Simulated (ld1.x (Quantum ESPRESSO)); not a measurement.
Configuration tests for ytterbium (Yb) (TM)

- Element: Yb
- Generator: ld1.x (Quantum ESPRESSO) 7.5
- Type: norm-conserving Troullier–Martins (Kleinman–Bylander form)
- Functional: LDA (PZ)
- Relativity: scalar-relativistic
- Frozen core: [Kr] 4d10
- Valence charge: 24
- Reference configuration: 4f14 5s2 5p6 5d0 6s2 6p0
- Partial waves: 5p (bound): rc 1.30 bohr; 5d (bound, empty): rc 2.80 bohr; 4f (bound): rc 0.85 bohr; 5s (bound): rc 1.15 bohr
- Local potential: the s channel
- Core correction: Bessel-smoothed model core inside 0.70 bohr

Occupied shells without a wave of their own: 6s. They enter only through the test configuration that unscreens the potential, and ld1.x also counts them in the model core charge.

Energies are relative to the spin-unpolarised reference configuration 4f14 5s2 5p6 5d0 6s2 6p0; without spin polarisation the order of configurations can differ from experiment. Not all tests gave a result: 5 of 9 tests not solved or not reliable. Left out of the table: 4f13 5s2 5p6 5d0 6s0 6p0 (solver errors, printed error -1.2 eV); 4f13 5s2 5p6 5d1 6s1 6p0 (solver errors, printed error -326 meV); 4f14 5s2 5p6 5d0 6s1 6p1 (solver errors, printed error -67 meV); 4f14 5s2 5p6 5d0 6s1 6p0 (spin-polarised) (solver errors, printed error -245 meV); 4f13 5s2 5p6 5d0 6s0 6p0 (spin-polarised) (solver errors, printed error -1.2 eV). The frozen-core shift is the all-electron ΔE with the core orbitals held at their reference shape minus the fully relaxed ΔE.

ld1.x takes every shell without a wave as core, so the model core holds the 6s electrons as well and exchange and correlation see them twice. This cancels in the reference configuration, but the file is broken for other ones, and its errors say nothing about a proper core correction.

```
     valence configuration  charge  ΔE all-electron (eV)  error AE − PS (meV)  frozen-core shift (meV)
  4f14 5s2 5p6 5d0 6s1 6p0      +1                 6.760                 -176                      n/a
  4f14 5s2 5p6 5d0 6s0 6p0      +2                19.221                 -815                      n/a
  4f14 5s2 5p6 5d1 6s0 6p0      +1                 9.704                 -309                     +5.6
4f14 5s2 5p6 5d0 6s1.5 6p0    +0.5                 2.695                  -49                     +1.6
```

These tests converged, but a pseudo level misses the all-electron one widely, so the file describes the atom poorly there or has found another state: 4f14 5s2 5p6 5d0 6s1 6p0: empty 6p by 3.6 eV; 4f14 5s2 5p6 5d0 6s0 6p0: empty 6p by 7.2 eV; 4f14 5s2 5p6 5d1 6s0 6p0: empty 6p by 3.7 eV.

Timing: the calculation behind this took 6.1 s of wall time on one thread (processor not recorded).
